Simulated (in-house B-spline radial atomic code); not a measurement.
Successive ionisation energies of darmstadtium; each step leads to the configuration of the next row (after the last: [Kr] 4d10 4f5). NIST's values go from ground level to ground level; the uncertainty of those that are theory runs from under 0.1 % in few-electron ions to several per cent in heavy many-electron ones. Computed with a radial B-spline atomic code at the basis-set limit: non-relativistic Hartree-Fock, average of the configuration, point nuclei.

For ions that NIST doesn't list, the configuration is carried over from the isoelectronic series.

This level leaves out relativity, spin-orbit splitting included, which matters for heavy ions.

```json
{"ion": "Ds50+", "configuration": "[Kr] 4d10 4f14", "ionisation energy (eV)": "2891.0", "highest orbital": "4f", "largest mean radius (bohr)": "0.28353"}
{"ion": "Ds51+", "configuration": "[Kr] 4d10 4f13", "ionisation energy (eV)": "2980.5", "highest orbital": "4f", "largest mean radius (bohr)": "0.28248"}
{"ion": "Ds52+", "configuration": "[Kr] 4d10 4f12", "ionisation energy (eV)": "3071.1", "highest orbital": "4f", "largest mean radius (bohr)": "0.28142"}
{"ion": "Ds53+", "configuration": "[Kr] 4d10 4f11", "ionisation energy (eV)": "3162.6", "highest orbital": "4f", "largest mean radius (bohr)": "0.28037"}
{"ion": "Ds54+", "configuration": "[Kr] 4d10 4f10", "ionisation energy (eV)": "3255.1", "highest orbital": "4f", "largest mean radius (bohr)": "0.27932"}
{"ion": "Ds55+", "configuration": "[Kr] 4d10 4f9", "ionisation energy (eV)": "?", "highest orbital": "?", "largest mean radius (bohr)": "?"}
{"ion": "Ds56+", "configuration": "[Kr] 4d10 4f8", "ionisation energy (eV)": "?", "highest orbital": "?", "largest mean radius (bohr)": "?"}
{"ion": "Ds57+", "configuration": "[Kr] 4d10 4f7", "ionisation energy (eV)": "3538.5", "highest orbital": "4f", "largest mean radius (bohr)": "0.27617"}
{"ion": "Ds58+", "configuration": "[Kr] 4d10 4f6", "ionisation energy (eV)": "3634.9", "highest orbital": "4f", "largest mean radius (bohr)": "0.27512"}
```

Problem. Fill in the row of Ds55+.

Solution. ionisation energy (eV): 3348.6; highest orbital: 4f; largest mean radius (bohr): 0.27826.

Problem. Fill in the row of Ds56+.

Solution. ionisation energy (eV): 3443.0; highest orbital: 4f; largest mean radius (bohr): 0.27722.

Timing: 10 timed runs behind this needed 0.05 to 0.18 s of wall time each (median 0.09 s), on one thread (processor not recorded).
